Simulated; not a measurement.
`C[CH2][AlH][CH3]`, one more setting.

```yaml
crystal:
  periodic: [false, false, false]
  atoms:
    - {symbol: C, position_ang: [-0.971030, 1.309656, -0.736327]}
    - {symbol: C, position_ang: [-0.190149, 1.221748, 0.573584]}
    - {symbol: Al, position_ang: [0.735392, -0.468448, 0.943294]}
    - {symbol: C, position_ang: [0.677632, -1.988648, -0.284209]}
    - {symbol: H, position_ang: [-0.323401, 1.155665, -1.604096]}
    - {symbol: H, position_ang: [-1.754227, 0.548296, -0.791916]}
    - {symbol: H, position_ang: [-1.457626, 2.281289, -0.866990]}
    - {symbol: H, position_ang: [0.559145, 2.024078, 0.625293]}
    - {symbol: H, position_ang: [-0.852571, 1.425544, 1.426564]}
    - {symbol: H, position_ang: [1.564875, -0.601527, 2.300264]}
    - {symbol: H, position_ang: [0.095165, -1.795478, -1.188338]}
    - {symbol: H, position_ang: [0.248640, -2.868083, 0.209123]}
    - {symbol: H, position_ang: [1.688554, -2.278792, -0.591446]}
basis:
  gaussian: {orbitals: aug-cc-pVDZ}
hamiltonian: {xc: {name: revPBE}, dispersion: d3bj}
```

```sh
$ dft run in.yaml --threads 4 --pin off --events-out ev --progress --plain --max-ram 10444MiB
```

It prints (some lines left out):

```
Functional definition: revPBE
1612 factors; their error is unknown
mean field evaluation 1: about -9829.3149 eV, gradient 9.6e1 eV
mean field evaluation 2: about -9773.5800 eV, gradient 1.6e2 eV
mean field evaluation 4: about -9851.9128 eV, gradient 1.5e1 eV
mean field evaluation 8: about -9852.5338 eV, gradient 2.6e-1 eV
mean field evaluation 16: about -9852.4876 eV, gradient 1.1e-4 eV
mean field -9852.48758112 eV, -362.0722403502 hartree, gradient 2.6e-5 eV, S^2 0.000000; 0 other end points of the search recorded, 0 dependent functions left out
reference -9852.48770729 eV, -362.0722449868 hartree; 20, 20 occupied and 157, 157 virtual orbitals, 1612 factors
Total energy: -9853.04865157 eV, -362.0928593088 hartree
```

It took 2 s on 4 threads of an Intel Xeon on a shared host, with 0.25 GiB of host memory at the peak.
